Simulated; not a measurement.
No3+, configuration [Rn] 5f10 7s1 7p2 (not the ground configuration). Method: scalar-relativistic Kohn-Sham, PBEsol, spin-polarised, spherical densities, point nucleus; open shells are filled with parallel spins first (spin-orbit coupling, left out, can overturn this in heavy ions); computed with a radial shooting solver on a logarithmic mesh with Libxc functionals.

Normalised radial functions P(r) = r R(r), r in bohr:

```
   r/bohr * 5f down, o 7p up (the largest magnitude, 1.14, reaches the edge; | marks zero, & curves that meet)
 0.001075                             &
 0.001262                             &
 0.001469                             &
 0.001724                             &
 0.002023                             &
 0.002355                             &
 0.002764                             &
 0.003217                             &
 0.003776                             &
 0.004431                             &
 0.005158                             &
 0.006053                             *o
 0.007103                             *o
 0.008269                             *o
 0.009704                             *o
   0.0113                             *o
  0.01326                             *o
  0.01556                             * o
  0.01811                             * o
  0.02125                             * o
  0.02474                             * o
  0.02904                             * o
  0.03407                             * o
  0.03967                             |&
  0.04655                             |&
  0.05463                             o *
   0.0636                            o|  *
  0.07463                           o |   *
  0.08688                          o  |    *
    0.102                          o  |       *
   0.1196                           o |         *
   0.1393                            o|           *
   0.1635                             |o            *
   0.1918                             |  o           *
   0.2233                             |   o         *
   0.2621                             |  o       *
   0.3051                             |o     *
    0.358                           o *
   0.4201                     *   o   |
   0.4891             *         o     |
    0.574       *                o    |
   0.6682   *                       o |
   0.7841  *                          |  o
   0.9202    *                        |      o
    1.071       *                     |        o
    1.257            *                |       o
    1.475                *            |   o
    1.717                    *      o |
    2.015                     o  *    |
    2.346                o         *  |
    2.753             o              *|
    3.231             o              *|
    3.761                o            *
    4.414                    o        *
     5.18                        o    *
     6.03                          o  *
    7.077                            o*
    8.238                             &
    9.668                             &
```

5f down: eigenvalue -60.779 eV, 1 radial node at r = 0.355 bohr, <r> = 0.931 bohr, 90 % of the charge inside 1.43 bohr. 7p up: eigenvalue -24.074 eV, 5 radial nodes at r = 0.0517, 0.146, 0.329, 0.707, 1.65 bohr, <r> = 3.14 bohr, 90 % of the charge inside 4.38 bohr.

Timing: the run behind this took 0.41 s (wall time) on one thread (processor not recorded).
